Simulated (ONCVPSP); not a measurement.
# calcium (Ca) ONCV: all-electron and pseudo phase curves

ONCVPSP 4.0.1 input, shortened (lines: element, Z, core and valence counts, functional; n l f; lmax; l rc ep ncon nbas qcut; lloc lpopt rc5 dvloc0; l nproj debl; icmod fcfact rcfact), PBE, fully relativistic:

```
  Ca 20.00    3    3        4      upf
    1    0    2.00
    2    0    2.00
    2    1    6.00
    3    0    2.00
    3    1    6.00
    4    0    2.00
    2
    0    2.05    0.00    4    7    7.50
    1    1.45    0.00    4    7    8.80
    2    1.90    0.09    3    8    5.90
    4    5    1.25   -1.00
    0    2    3.10
    1    2    2.30
    2    2    2.40
    3    3.00    1.40
```

Open shells are filled in proportion to 2j + 1.

In the d channel the program set the typed energies aside and used -0.071, 2.329 Ha (j = l + 1/2; the other j can differ).

The phase is arctan(r·R′/R) of the radial function R(r), unwrapped; energies in Ha, scanned from -3 to 5 Ha. A pole is an energy at which the radial function vanishes at the test radius. The pseudo phase is shifted by a multiple of π to meet the all-electron one at the reference energy, and phase errors are pseudo minus all-electron; the curves can meet again beyond the range given. Levels narrower than the energy grid can be missing from the lists of poles.

Q: For each channel, where are the poles, and over which energies does the pseudopotential scatter like the atom?

A:

```
channel  radius (bohr)  reference energy (Ha)  poles, all-electron  poles, pseudo  unbroken range about the reference energy with phases within 0.05 rad  phase error 1 Ha above the reference energy (rad)
      s           2.08                  -0.14          -1.54, 3.54    -1.54, 3.48                                                        the whole range                                             -0.001
   p3/2           1.47                  -1.02                 0.53           0.53                                                        the whole range                                             -0.000
   p1/2           1.47                  -1.04                 0.49           0.49                                                        the whole range                                             -0.000
   d5/2           1.93                  -0.07                 0.60           0.60                                                        the whole range                                             -0.000
   d3/2           1.93                  -0.07                 0.60           0.60                                                        the whole range                                             -0.000
```

Phases in the d3/2 channel:

```tsv
E (Ha)	all-electron	pseudo
-2.98	1.295	1.294
-2.76	1.280	1.280
-2.54	1.263	1.262
-2.32	1.243	1.242
-2.10	1.218	1.217
-1.88	1.188	1.187
-1.66	1.148	1.147
-1.44	1.096	1.095
-1.22	1.021	1.020
-1.00	0.907	0.906
-0.78	0.713	0.711
-0.56	0.344	0.343
-0.34	-0.289	-0.291
-0.12	-0.891	-0.891
0.10	-1.230	-1.230
0.32	-1.419	-1.419
0.54	-1.543	-1.543
0.76	-1.638	-1.638
0.98	-1.724	-1.724
1.20	-1.815	-1.815
1.42	-1.925	-1.925
1.64	-2.081	-2.081
1.86	-2.335	-2.336
2.08	-2.782	-2.784
2.30	-3.401	-3.403
2.52	-3.881	-3.882
2.74	-4.151	-4.152
2.96	-4.307	-4.306
3.18	-4.405	-4.405
3.40	-4.474	-4.473
3.62	-4.524	-4.523
3.84	-4.564	-4.562
4.06	-4.596	-4.594
4.28	-4.623	-4.620
4.50	-4.647	-4.643
4.72	-4.668	-4.664
4.94	-4.688	-4.682
```

Cost: the ONCVPSP run behind this needed 5.3 s of wall time on one thread (processor not recorded).
